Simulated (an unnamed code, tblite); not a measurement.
Cost and result up the ladder for BMe2(trop) (C9H11BO2) (23 atoms). Charge 0, multiplicity 1. Geometry: PBE-D4/def2-SVP.

```xyz
23

B    -0.2002   -1.5713    1.0393
C    -0.5911   -2.9712    0.3551
H    -0.7207   -2.8917   -0.7453
H    -1.5396   -3.3640    0.7774
H     0.1919   -3.7345    0.5467
C     0.0159   -1.5424    2.6309
H     0.2840   -0.5336    3.0111
H     0.8256   -2.2402    2.9305
H    -0.9054   -1.8662    3.1587
O    -1.2367   -0.4707    0.6249
C    -0.6732    0.4448   -0.0998
C    -1.3972    1.5496   -0.6004
C    -0.9266    2.6051   -1.3882
C     0.3638    2.8547   -1.8882
C     1.5235    2.0796   -1.7106
C     1.7073    0.8836   -1.0093
C     0.7477    0.1398   -0.2872
O     1.0540   -0.9625    0.3226
H    -2.4617    1.5529   -0.3194
H    -1.6883    3.3559   -1.6567
H     0.4801    3.7676   -2.4923
H     2.4308    2.4723   -2.1991
H     2.7159    0.4423   -1.0011
```

The unnamed code on 4 threads of Arm Neoverse V1 on a shared host; xTB runs through tblite. Times are rough, summed over both states, and most runs start from the orbitals of an earlier one. PBE0-D4/def2-TZVP serves as the yardstick here, not as an exact answer. The other state is a doublet.

The xTB rows come from tblite.

Raw xTB energies of ions are shifted by several eV.

| level | functions | vertical IE (eV) | difference from PBE0-D4/def2-TZVP (eV) |
| --- | --- | --- | --- |
| PBE0-D4/def2-TZVP | 438 | 7.96 | 0.00 |
| revPBE-D4/def2-TZVP | 438 | 7.78 | -0.18 |
| GFN1-xTB | 70 | 13.40 | 5.43 |
| PBE-D4/def2-TZVP (with forces) | 438 | 7.77 | -0.20 |
| GFN2-xTB | 59 | 12.33 | 4.37 |

Question: Estimate how long each takes.

Answer: revPBE-D4/def2-TZVP 38 s; PBE-D4/def2-TZVP (with forces) 39 s; PBE0-D4/def2-TZVP 91 s. On shared hardware such times vary by a factor of up to 3.

Wall times with 23 atoms in the input: revPBE-D4/def2-TZVP single point in the unnamed code (2 runs), 15 to 23 s each on 4 threads; PBE-D4/def2-TZVP single point in the unnamed code (2 runs), 16 to 23 s each on 4 threads; PBE0-D4/def2-TZVP single point in the unnamed code (2 runs), 29 to 62 s each on 4 threads. They ran on Arm Neoverse V1. Each time covers all that its run computed. The machines were shared with other jobs. The unnamed code was a development build.
